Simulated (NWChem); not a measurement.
System: CH7BO; SMILES of its parts B.CO

Output (shortened):

```
             Northwest Computational Chemistry Package (NWChem) 7.3.0
             --------------------------------------------------------

 C1  symmetry detected

                             Geometry "geometry" -> ""
                             -------------------------

 Output coordinates in angstroms (scale by  1.889725989 to convert to a.u.)

  No.       Tag          Charge          X              Y              Z
 ---- ---------------- ---------- -------------- -------------- --------------
    1 B                    5.0000    -0.25147273     1.39867662     0.00398896
    2 H                    1.0000    -0.83368648     1.37432198    -1.03688967
    3 H                    1.0000    -0.96035562     1.41091043     0.95131935
    4 H                    1.0000     0.63250937     2.18763851     0.04158657
    5 C                    6.0000    -0.28296005    -1.18662921    -0.00124795
    6 O                    8.0000     0.56314877    -0.05352180     0.09204057
    7 H                    1.0000    -0.90876842    -1.15042163    -0.89593665
    8 H                    1.0000    -0.92777935    -1.16848698     0.87517858
    9 H                    1.0000     0.31722498    -2.09923933     0.00138108
   10 H                    1.0000     1.13078930    -0.00015638    -0.68542092

 Effective nuclear repulsion energy (a.u.)      81.3798662089

                                Z-matrix (autoz)
                                --------

 Units are Angstrom for bonds and degrees for angles

      Type          Name      I     J     K     L     M      Value
      ----------- --------  ----- ----- ----- ----- ----- ----------
    1 Stretch                  1     2                       1.19289
    2 Stretch                  1     3                       1.18326
    3 Stretch                  1     4                       1.18545
    4 Stretch                  1     6                       1.66741
    5 Stretch                  5     6                       1.41723
    6 Stretch                  5     7                       1.09244
    7 Stretch                  5     8                       1.08823
    8 Stretch                  5     9                       1.09228
    9 Stretch                  6    10                       0.96411
   10 Bend                     1     6     5               113.65192
   11 Bend                     1     6    10               101.35315
   12 Bend                     2     1     3               113.97883
   13 Bend                     2     1     4               113.90433
   14 Bend                     2     1     6               105.47071
   15 Bend                     3     1     4               114.48571
   16 Bend                     3     1     6               105.03550
   17 Bend                     4     1     6               102.33636
   18 Bend                     5     6    10               110.04025
   19 Bend                     6     5     7               111.67953
   20 Bend                     6     5     8               106.70319
   21 Bend                     6     5     9               109.86477
   22 Bend                     7     5     8               108.63831
   23 Bend                     7     5     9               110.14726
   24 Bend                     8     5     9               109.72933
   25 Torsion                  1     6     5     7          54.01144
   26 Torsion                  1     6     5     8         -64.56696
   27 Torsion                  1     6     5     9         176.54081
   28 Torsion                  2     1     6     5         -57.66728
   29 Torsion                  2     1     6    10          60.33515
   30 Torsion                  3     1     6     5          63.06124
   31 Torsion                  3     1     6    10        -178.93634
   32 Torsion                  4     1     6     5        -177.06786
   33 Torsion                  4     1     6    10         -59.06543
   34 Torsion                  7     5     6    10         -58.85069
   35 Torsion                  8     5     6    10        -177.42909
   36 Torsion                  9     5     6    10          63.67868

                           NWChem Geometry Optimization
                           ----------------------------

 maximum gradient threshold         (gmax) =   0.000450
 rms gradient threshold             (grms) =   0.000300
 maximum cartesian step threshold   (xmax) =   0.001800
 rms cartesian step threshold       (xrms) =   0.001200
 fixed trust radius                (trust) =   0.300000
 source of zmatrix                         =   autoz

          -------------------
          Energy Minimization
          -------------------

 Using diagonal initial Hessian
 Scaling for Hessian diagonals: bonds = 1.00  angles = 0.25  torsions = 0.10

          --------
          Step   0

                                 NWChem DFT Module
                                 -----------------

 Summary of "ao basis" -> "ao basis" (spherical)
 ------------------------------------------------------------------------------
       Tag                 Description            Shells   Functions and Types
 ---------------- ------------------------------  ------  ---------------------
 B                          def2-svp                 6       14   3s2p1d
 H                          def2-svp                 3        5   2s1p
 C                          def2-svp                 6       14   3s2p1d
 O                          def2-svp                 6       14   3s2p1d

[...]

      ----------------------
      Optimization converged
      ----------------------

  Step       Energy      Delta E   Gmax     Grms     Xrms     Xmax
  ---- ---------------- -------- -------- -------- -------- --------
@   13    -142.07452885 -1.3D-07  0.00003  0.00001  0.00044  0.00112
                                     ok       ok       ok       ok

                                Z-matrix (autoz)
                                --------

 Units are Angstrom for bonds and degrees for angles

[...]

 Rotational Constants
 --------------------
 A=   1.066913 cm-1  (  1.535016 K)
 B=   0.284283 cm-1  (  0.409011 K)
 C=   0.252866 cm-1  (  0.363810 K)

 Temperature                      =   298.15K
 frequency scaling parameter      =   1.0000

 Zero-Point correction to Energy  =   53.109 kcal/mol  (  0.084635 au)
 Thermal correction to Energy     =   56.278 kcal/mol  (  0.089685 au)
 Thermal correction to Enthalpy   =   56.870 kcal/mol  (  0.090629 au)

 Total Entropy                    =   67.792 cal/mol-K
   - Translational                =   37.390 cal/mol-K (mol. weight =  46.0590)
   - Rotational                   =   22.559 cal/mol-K (symmetry #  =        1)
   - Vibrational                  =    7.843 cal/mol-K

 Cv (constant volume heat capacity) =   16.277 cal/mol-K
   - Translational                  =    2.979 cal/mol-K
   - Rotational                     =    2.979 cal/mol-K
   - Vibrational                    =   10.318 cal/mol-K

[normal modes left out]

 ----------------------------------------------------------------------------
 Normal Eigenvalue ||           Projected Infra Red Intensities
  Mode   [cm**-1]  || [atomic units] [(debye/angs)**2] [(KM/mol)] [arbitrary]
 ------ ---------- || -------------- ----------------- ---------- -----------
    1       -0.000 ||    0.007028           0.162         6.851       1.652
    2       -0.000 ||    0.005075           0.117         4.947       1.193
    3       -0.000 ||    0.015041           0.347        14.663       3.535
    4        0.000 ||    0.002506           0.058         2.443       0.589
    5        0.000 ||    0.008583           0.198         8.367       2.017
    6        0.000 ||    0.003202           0.074         3.122       0.753
    7      149.815 ||    0.000275           0.006         0.268       0.065
    8      202.052 ||    0.002476           0.057         2.413       0.582
    9      286.781 ||    0.008784           0.203         8.563       2.065
   10      557.954 ||    0.101000           2.330        98.460      23.739
   11      628.978 ||    0.072900           1.682        71.067      17.134
   12      903.535 ||    0.016064           0.371        15.660       3.776
   13      937.525 ||    0.050637           1.168        49.363      11.902
   14     1063.036 ||    0.083523           1.927        81.423      19.631
   15     1135.767 ||    0.087561           2.020        85.359      20.580
   16     1146.164 ||    0.022195           0.512        21.637       5.217
   17     1160.392 ||    0.003939           0.091         3.840       0.926
   18     1184.515 ||    0.019048           0.439        18.569       4.477
   19     1192.034 ||    0.033849           0.781        32.997       7.956
   20     1356.842 ||    0.035906           0.828        35.002       8.439
   21     1451.438 ||    0.006268           0.145         6.110       1.473
   22     1465.382 ||    0.007950           0.183         7.750       1.868
   23     1482.484 ||    0.012967           0.299        12.641       3.048
   24     2445.804 ||    0.071218           1.643        69.427      16.739
   25     2530.116 ||    0.221947           5.121       216.365      52.166
   26     2563.427 ||    0.210732           4.862       205.432      49.530
   27     3071.062 ||    0.023984           0.553        23.381       5.637
   28     3178.793 ||    0.009928           0.229         9.679       2.334
   29     3215.451 ||    0.001231           0.028         1.200       0.289
   30     3858.924 ||    0.130572           3.012       127.288      30.689
 ----------------------------------------------------------------------------
```

Level: PBE0/def2-SVP. 

### Question
Write an input that gives this output.

### Answer
This is not unique; one that fits is the input that was run:
```
start job
memory heap 200 mb stack 900 mb global 1100 mb
geometry units angstroms
  B     -1.272672    -0.287403    -0.546009
  H     -1.694768    -0.798049     0.445994
  H     -1.621802     0.833184    -0.695984
  H     -1.368591    -0.965590    -1.513563
  C      0.766532     0.518554     0.823993
  O      0.378914    -0.201168    -0.333715
  H      0.283210     0.128152     1.722548
  H      0.444685     1.547375     0.675042
  H      1.852531     0.484472     0.935934
  H      0.606500    -1.132834    -0.235160
end
basis spherical
  * library def2-svp
end
dft
  xc pbe0
  iterations 150
end
driver
  maxiter 120
end
task dft optimize
task dft freq
```
